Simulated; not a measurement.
Reactions of CH5ClGaN (`[CH3][Ga]([NH2])[Cl]`).

Calculated with an electronic-structure code (gas phase, PBE0-D4/def2-TZVP geometries, no zero-point term in ΔE). CCSD(T)/CBS adds triple-zeta CCSD(T) − MP2 to the extrapolated MP2 energy (def2 sets, frozen cores). This one scheme is used for every species. DFT in def2-TZVPP. def2 core potentials past Kr. For Br, Cd, Ga, Se, Sn, W, Zr outer-core shells are correlated without core-valence functions, which leaves a few kJ/mol of doubt a bond. Scalar relativity is left out up to krypton. Each species was taken in one conformer, which may not be the lowest.

```csv
reaction,MP2/CBS(def2) (eV),ωB97M-V (eV),CCSD(T)/CBS(def2) (eV)
`[CH3][Ga]([NH2])[Cl]` + `[F][Zr]([F])([F])[c]1ccccc1` → `[CH3][Ga]([Cl])[c]1ccccc1` + `[NH2][Zr]([F])([F])[F]`,-0.61,-0.63,-0.59
`[CH3][Ga]([NH2])[Cl]` + `C[O][Cd][OH]` → `C[O][Ga]([CH3])[NH2]` + `[OH][Cd][Cl]`,-0.55,-0.54,-0.56
`[CH3][Ga]([NH2])[Cl]` + `BrBBr` → `[CH3][GaH][Cl]` + `NB(Br)Br`,-0.74,-0.88,-0.74
`[CH3][Ga]([NH2])[Cl]` + silanol → `[NH2][Ga]([Cl])[O][SiH3]` + CH₄,-0.77,-0.76,-0.76
`[CH3][Ga]([NH2])[Cl]` + `O[SiH](F)[SiH3]` → `[NH2][Ga]([F])[Cl]` + `C[SiH](O)[SiH3]`,0.79,0.71,0.77
`[CH3][Ga]([NH2])[Cl]` + `[NH]=[W](=[NH])([Cl])[Cl]` → `[CH3][Ga]([Cl])[Cl]` + `[NH]=[W](=[NH])([NH2])[Cl]`,-0.08,-0.30,-0.21
`[CH3][Ga]([NH2])[Cl]` + `CBOC` → `C[O][Ga]([CH3])[Cl]` + `CBN`,0.05,0.02,0.05
`[CH3][Ga]([NH2])[Cl]` + `C[Se]CC#N` → `[CH3][Ga]([Cl])[C]#N` + `C[Se]CN`,0.71,0.60,0.65
`[CH3][Ga]([NH2])[Cl]` + `CC(C)CF` → `[CH3][Ga]([NH2])[CH2]F` + `CC(C)Cl`,1.94,1.92,1.91
`[CH3][Ga]([NH2])[Cl]` + `[OH][SnH2][SH]` → `[CH3][Ga]([NH2])[SH]` + `[OH][SnH2][Cl]`,0.08,0.08,0.07
```

Largest T1 diagnostic: 0.020, for `[NH]=[W](=[NH])([NH2])[Cl]`.

Wall times of runs on species here (4 to 17 atoms): PBE0-D4/def2-TZVPP single point (31 runs), 0.25 to 10 s each on 2 to 4 threads, plus one NVIDIA H100 GPU for 3 of the runs; PBE0-D4/def2-TZVP vibrational analysis (27 runs), 1.7 s to 5 min each on 2 to 4 threads, plus one NVIDIA H100 GPU for 4 of the runs. They ran on various AMD EPYC, Arm Neoverse and Intel Xeon processors (where recorded). Some hosts and some GPUs were shared, and the program was a development build.
